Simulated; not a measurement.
Values are calculated unless marked as measured or tabulated.
Cr III, configuration [Ar] 3d4. Level of theory: non-relativistic Kohn-Sham, exchange-only B88, spin-polarised, spherical densities, point nucleus; open shells are filled with parallel spins first (a radial shooting solver on a logarithmic mesh with Libxc functionals).

Local quantities along the radius. ELF = 1/(1 + alpha^2) is the electron localisation function; alpha = (tau - tau_W)/tau_unif compares the Pauli kinetic energy density with that of the uniform gas (summed over spins); s = |grad rho|/(2 (3 pi^2)^(1/3) rho^(4/3)) is the reduced gradient.

r (bohr)	ELF	alpha	s
0.002365	1.000	0.01404	0.3832
0.00303	1.000	0.01466	0.3873
0.003883	1.000	0.01549	0.3925
0.004976	1.000	0.01662	0.3993
0.006326	1.000	0.01815	0.4078
0.008106	1.000	0.02037	0.4193
0.01039	0.999	0.02364	0.4343
0.01331	0.999	0.02862	0.4542
0.01692	0.999	0.03627	0.4796
0.02169	0.998	0.04959	0.5146
0.02779	0.995	0.07396	0.5613
0.03561	0.985	0.1227	0.6226
0.04563	0.950	0.2298	0.6984
0.05801	0.821	0.4674	0.7703
0.07434	0.509	0.9825	0.7814
0.09526	0.286	1.582	0.6218
0.1221	0.333	1.415	0.3727
0.1552	0.588	0.8365	0.2951
0.1989	0.792	0.5119	0.3837
0.2548	0.830	0.4520	0.5615
0.3266	0.648	0.7372	0.7912
0.4151	0.217	1.900	0.8158
0.532	0.214	1.918	0.3230
0.6817	0.643	0.7454	0.2478
0.8736	0.806	0.4911	0.4473
1.111	0.765	0.5549	0.6992
1.423	0.567	0.8747	1.052
1.824	0.270	1.646	1.563
2.337	0.091	3.167	2.353
2.971	0.025	6.189	3.817
3.807	0.004	15.36	7.492
4.879	0.000	56.04	18.32

On this mesh the ELF has minima near r = 0.11, 0.47 bohr, which separate the shells, and maxima near 0.25 (0.83), 0.87 (0.81).

Run time: the run behind this took 0.11 s (wall time) on one thread of Arm Neoverse V2. The host was shared, so the time is rough.
